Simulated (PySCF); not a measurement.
AgF (SMILES [F][Ag]), singlet, geometry from GFN2-xTB (such geometries of metal compounds can be far from the true shape) (core potentials on Ag).

The PySCF input:
```python
from pyscf import gto, scf, dft
from pyscf.prop import polarizability

mol = gto.M(
    atom='''
Ag   -0.00000000   -0.00000000   -0.31678493
F     0.00000000    0.00000000    1.65432128
''',
    basis='def2-svpd',
    ecp={'Ag': 'def2-svpd'},
    verbose=4,
)

mf = dft.RKS(mol)
mf.xc = 'b3lyp'
mf.kernel()
alpha = mf.Polarizability().polarizability()[2, 2]
print('alpha_zz =', alpha)
```

Question: Estimate the HOMO energy that B3LYP/def2-SVPD, polarisability run with PySCF returns for this input.

Answer: -7.91 eV

Question: Estimate the number of basis functions that B3LYP/def2-SVPD, polarisability returns for this input.

Answer: 57

Question: What is the computed dipole moment (B3LYP/def2-SVPD, polarisability)?

Answer: 5.81 D

Question: Give the nuclear repulsion energy at the level B3LYP/def2-SVPD, polarisability.

Answer: 45.9079 Eh

Question: Predict the total energy from B3LYP/def2-SVPD, polarisability.

Answer: -246.767187 Ha

Question: Predict the Mulliken (on the basis functions themselves) charges in atom order from B3LYP/def2-SVPD, polarisability.

Answer: Ag1 0.68, F2 -0.68
